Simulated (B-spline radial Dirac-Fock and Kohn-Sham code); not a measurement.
# Elastic scattering of 227 eV electrons by the free meitnerium atom

Model: relativistic (Dirac) partial waves in the static field of the Dirac-Fock atom with Furness-McCarthy exchange, without polarisation or absorption potentials. Program: a B-spline atomic structure program. Below a few hundred eV the neglected polarisation potential matters, most of all at small angles.

```csv
θ (°),dσ/dΩ (a₀²/sr),Sherman function
0,92.8,0.000
0.5,92.6,0.000
1,92.0,0.001
2,89.6,0.002
4,80.7,0.003
8,53.5,0.007
12,27.2,0.012
16,10.5,0.017
24,0.524,-0.224
32,0.742,-0.204
45,0.424,0.157
60,0.124,0.347
75,0.200,-0.672
90,0.688,-0.122
105,0.397,0.090
120,0.130,0.119
135,0.693,-0.042
150,0.0568,-0.401
165,1.65,-0.011
180,3.91,0.000
```

The total elastic cross section is 15.4 a₀², the first transport cross section 6.07 a₀² and the second, weighted with (3/2) sin²θ, 5.20 a₀². The mean deflection is ⟨1 − cos θ⟩ = 0.395, and 21 % of the collisions scatter beyond 90°.

On this grid of angles the cross section has minima near 24°, 60°, 120°, 150°, from interference among the few low partial waves with large phase shifts.

Phase shifts modulo π (rad) for κ = −1 to −5: -0.216, 0.192, 0.655, 0.686, -0.028.

Values without a named source are computed, but for edge energies of neutral atoms, which are taken from tables.
